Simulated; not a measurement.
Born–Oppenheimer molecular dynamics of CH5AlN2 (9 atoms, charge 0, multiplicity 1). It starts from a relaxed structure.

Computed with RKS PBE/def2-SVP.

```json
{"ensemble": "NVE (velocity Verlet)", "time step": "0.5 fs", "steps asked": "150", "starting velocities drawn for": "300 K", "seed": "640652"}
```

Frames 0.5 fs apart, positions in Å.

Velocities at 20.0 fs (Å/ps):

```
N 0.57 2.08 -2.62
C -2.40 0.34 -1.90
N -0.46 -1.72 4.21
Al -0.14 0.63 0.73
H -4.16 -30.01 -8.11
H 11.44 9.25 -21.13
H -0.08 -5.98 10.32
H 19.26 3.43 5.60
H 4.46 -2.72 -5.54
```

```xyz
9
Properties=species:S:1:pos:R:3 time_fs=20.0 energy_less_start_eV=0.124 T=164
N -0.233 -0.205 -1.709
C 0.096 0.130 -0.480
N 1.273 0.870 -0.274
Al -0.909 -0.485 1.165
H -1.157 -0.668 -1.775
H 1.745 0.917 0.596
H 1.802 0.953 -1.150
H -2.289 -1.155 1.001
H -0.244 -0.258 2.604
9
Properties=species:S:1:pos:R:3 time_fs=20.5 energy_less_start_eV=0.147 T=139
N -0.232 -0.204 -1.710
C 0.095 0.130 -0.480
N 1.273 0.869 -0.272
Al -0.909 -0.484 1.166
H -1.159 -0.683 -1.778
H 1.751 0.922 0.587
H 1.803 0.951 -1.145
H -2.280 -1.153 1.004
H -0.242 -0.259 2.601
9
Properties=species:S:1:pos:R:3 time_fs=21.0 energy_less_start_eV=0.166 T=119
N -0.232 -0.203 -1.711
C 0.094 0.130 -0.481
N 1.272 0.868 -0.271
Al -0.909 -0.484 1.166
H -1.159 -0.698 -1.781
H 1.759 0.926 0.581
H 1.804 0.949 -1.139
H -2.274 -1.153 1.006
H -0.239 -0.260 2.599
9
Properties=species:S:1:pos:R:3 time_fs=21.5 energy_less_start_eV=0.175 T=109
N -0.232 -0.202 -1.712
C 0.093 0.130 -0.482
N 1.271 0.867 -0.270
Al -0.909 -0.484 1.166
H -1.158 -0.711 -1.783
H 1.768 0.931 0.579
H 1.806 0.947 -1.134
H -2.269 -1.154 1.008
H -0.237 -0.262 2.597
9
Properties=species:S:1:pos:R:3 time_fs=22.0 energy_less_start_eV=0.174 T=110
N -0.231 -0.201 -1.713
C 0.092 0.130 -0.483
N 1.270 0.866 -0.269
Al -0.908 -0.483 1.167
H -1.155 -0.723 -1.784
H 1.779 0.935 0.581
H 1.809 0.946 -1.129
H -2.267 -1.156 1.010
H -0.234 -0.264 2.595
9
Properties=species:S:1:pos:R:3 time_fs=22.5 energy_less_start_eV=0.166 T=118
N -0.231 -0.200 -1.714
C 0.091 0.130 -0.484
N 1.268 0.865 -0.269
Al -0.908 -0.482 1.167
H -1.149 -0.734 -1.784
H 1.790 0.938 0.586
H 1.813 0.945 -1.124
H -2.267 -1.160 1.011
H -0.232 -0.266 2.594
9
Properties=species:S:1:pos:R:3 time_fs=23.0 energy_less_start_eV=0.157 T=128
N -0.231 -0.199 -1.715
C 0.090 0.130 -0.484
N 1.266 0.863 -0.268
Al -0.908 -0.482 1.167
H -1.141 -0.742 -1.783
H 1.802 0.941 0.592
H 1.819 0.945 -1.120
H -2.269 -1.164 1.012
H -0.229 -0.267 2.593
9
Properties=species:S:1:pos:R:3 time_fs=23.5 energy_less_start_eV=0.149 T=136
N -0.231 -0.198 -1.716
C 0.089 0.130 -0.485
N 1.264 0.862 -0.268
Al -0.907 -0.481 1.167
H -1.131 -0.750 -1.782
H 1.812 0.944 0.599
H 1.824 0.945 -1.116
H -2.273 -1.170 1.012
H -0.226 -0.269 2.593
9
Properties=species:S:1:pos:R:3 time_fs=24.0 energy_less_start_eV=0.145 T=141
N -0.231 -0.197 -1.717
C 0.088 0.130 -0.485
N 1.262 0.860 -0.269
Al -0.907 -0.480 1.167
H -1.118 -0.755 -1.779
H 1.821 0.946 0.606
H 1.831 0.946 -1.114
H -2.280 -1.177 1.012
H -0.223 -0.271 2.593
9
Properties=species:S:1:pos:R:3 time_fs=24.5 energy_less_start_eV=0.144 T=142
N -0.231 -0.196 -1.717
C 0.087 0.129 -0.486
N 1.260 0.859 -0.269
Al -0.906 -0.479 1.168
H -1.105 -0.759 -1.775
H 1.827 0.947 0.611
H 1.838 0.947 -1.111
H -2.288 -1.184 1.012
H -0.220 -0.273 2.593
9
Properties=species:S:1:pos:R:3 time_fs=25.0 energy_less_start_eV=0.145 T=141
N -0.231 -0.195 -1.718
C 0.086 0.129 -0.486
N 1.258 0.857 -0.269
Al -0.905 -0.479 1.168
H -1.091 -0.763 -1.771
H 1.830 0.947 0.615
H 1.845 0.949 -1.109
H -2.297 -1.193 1.012
H -0.216 -0.275 2.594
9
Properties=species:S:1:pos:R:3 time_fs=25.5 energy_less_start_eV=0.147 T=139
N -0.231 -0.193 -1.718
C 0.085 0.128 -0.486
N 1.256 0.856 -0.269
Al -0.905 -0.478 1.168
H -1.077 -0.766 -1.766
H 1.830 0.946 0.616
H 1.852 0.951 -1.108
H -2.306 -1.201 1.011
H -0.213 -0.277 2.595
```

Of the whole run (75 fs, mean temperature of the second half 138 K): The conserved energy stayed within 0.2 meV per atom of its start (net change 0.13 meV per atom), so the integration is sound. The temperature averaged 0.46 of the 300 K drawn at the start: a run that starts near a minimum puts about half its kinetic energy into the potential. A run of 0.075 ps of so small a system gives no equilibrium averages.

The run took 3.9 min on 1 thread of Arm Neoverse V1 (shared host), peak memory 0.11 GiB.
